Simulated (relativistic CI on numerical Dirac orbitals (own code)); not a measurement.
## Inner-shell lines of Ba44+

Computed by Dirac-Coulomb-Breit CI, KLI orbitals optimised for each configuration, model QED, valence Slater integrals scaled by 0.9 (own radial code, finite nucleus).

CI space (outside the closed core 1s2 2p6): 2s2.3s2, 2s.3s2.3p, 2s.3s2.4p, 2s2.3s.3p, 2s.3s.3p2, 2s.3s.3p.4p. Levels of other configurations are missing.

The table holds the strongest lines. The upper levels have an inner-shell vacancy. Auger decay, open to those above the ionisation limit, is not computed, and radiative decays to configurations outside the model are missing too. Absolute energies can be off by a few tenths of a per cent, and at this charge the scaling can make term splittings too narrow, so close lines can change order. LS names give the leading component, which can be well under half, for lower levels too. Brackets number the levels in order of energy.

```
  λ (Å)                  Upper                Lower   A (s⁻¹)  gA (s⁻¹)
2.33578    2s.3s.3p2 5P_2 [12]  2s2.3s.3p 3P°_2 [4]  3.11e+13  1.56e+14
2.33184     2s.3s.3p2 5P_1 [8]  2s2.3s.3p 3P°_1 [3]  7.26e+13  2.18e+14
2.33094    2s.3s.3p2 3D_1 [16]  2s2.3s.3p 1P°_1 [5]  5.51e+13  1.65e+14
2.32971    2s.3s.3p2 3D_3 [13]  2s2.3s.3p 3P°_2 [4]  7.91e+13  5.54e+14
2.32961    2s.3s.3p2 3P_1 [14]  2s2.3s.3p 3P°_2 [4]  8.73e+13  2.62e+14
2.32823    2s.3s2.3p 3P°_1 [7]     2s2.3s2 1S_0 [1]  9.45e+13  2.83e+14
2.32727    2s.3s.3p2 1D_2 [19]  2s2.3s.3p 1P°_1 [5]  7.78e+13  3.89e+14
2.32429    2s.3s.3p2 3D_2 [15]  2s2.3s.3p 3P°_2 [4]  5.89e+13  2.95e+14
2.32257    2s.3s.3p2 3P_0 [11]  2s2.3s.3p 3P°_1 [3]  2.02e+14  2.02e+14
2.29058    2s.3s.3p2 3P_1 [14]  2s2.3s.3p 3P°_1 [3]  4.55e+13  1.36e+14
2.28823    2s.3s.3p2 5P_3 [20]  2s2.3s.3p 3P°_2 [4]  6.29e+13  4.40e+14
 2.2866    2s.3s.3p2 3P_1 [14]  2s2.3s.3p 3P°_0 [2]  1.38e+14  4.14e+14
2.28544    2s.3s.3p2 3D_2 [15]  2s2.3s.3p 3P°_1 [3]  1.68e+14  8.42e+14
2.28414    2s.3s.3p2 1P_1 [23]  2s2.3s.3p 1P°_1 [5]  2.44e+14  7.31e+14
2.28348   2s.3s2.3p 1P°_1 [10]     2s2.3s2 1S_0 [1]  1.72e+14  5.17e+14
2.28256    2s.3s.3p2 3P_2 [21]  2s2.3s.3p 3P°_2 [4]  2.05e+14  1.03e+15
2.28191    2s.3s.3p2 3P_2 [24]  2s2.3s.3p 1P°_1 [5]  2.88e+13  1.44e+14
2.28043    2s.3s.3p2 3D_1 [16]  2s2.3s.3p 3P°_1 [3]  1.18e+14  3.55e+14
2.27941    2s.3s.3p2 3P_0 [17]  2s2.3s.3p 3P°_1 [3]  1.37e+14  1.37e+14
2.27601    2s.3s.3p2 3S_1 [22]  2s2.3s.3p 3P°_2 [4]  1.10e+14  3.29e+14
1.79497  2s.3s.3p.4p 5D_2 [32]  2s2.3s.3p 3P°_1 [3]  3.44e+13  1.72e+14
1.79333  2s.3s.3p.4p 3D_3 [45]  2s2.3s.3p 3P°_2 [4]  3.40e+13  2.38e+14
1.79053  2s.3s.3p.4p 3D_2 [52]  2s2.3s.3p 1P°_1 [5]  3.24e+13  1.62e+14
1.78337  2s.3s.3p.4p 3P_2 [53]  2s2.3s.3p 3P°_2 [4]  3.44e+13  1.72e+14
1.78308  2s.3s.3p.4p 3D_2 [39]  2s2.3s.3p 3P°_1 [3]  4.21e+13  2.11e+14
1.78293  2s.3s.3p.4p 3D_1 [41]  2s2.3s.3p 3P°_1 [3]  5.83e+13  1.75e+14
1.78277  2s.3s.3p.4p 3D_1 [37]  2s2.3s.3p 3P°_0 [2]  5.95e+13  1.79e+14
1.78266  2s.3s.3p.4p 3D_3 [54]  2s2.3s.3p 3P°_2 [4]  4.63e+13  3.24e+14
1.78239  2s.3s.3p.4p 3D_2 [60]  2s2.3s.3p 1P°_1 [5]  3.39e+13  1.70e+14
1.78196  2s.3s.3p.4p 3S_1 [55]  2s2.3s.3p 3P°_2 [4]  6.19e+13  1.86e+14
1.78044  2s.3s.3p.4p 3D_3 [56]  2s2.3s.3p 3P°_2 [4]  2.19e+13  1.54e+14
1.78029  2s.3s.3p.4p 3S_1 [63]  2s2.3s.3p 1P°_1 [5]  4.70e+13  1.41e+14
1.77969  2s.3s.3p.4p 3P_2 [64]  2s2.3s.3p 1P°_1 [5]  2.78e+13  1.39e+14
1.77954   2s.3s2.4p 1P°_1 [29]     2s2.3s2 1S_0 [1]  7.32e+13  2.20e+14
 1.7795  2s.3s.3p.4p 3P_2 [57]  2s2.3s.3p 3P°_2 [4]  2.81e+13  1.41e+14
```

The calculation behind this took 0.36 s (wall time) on one thread (processor not recorded).
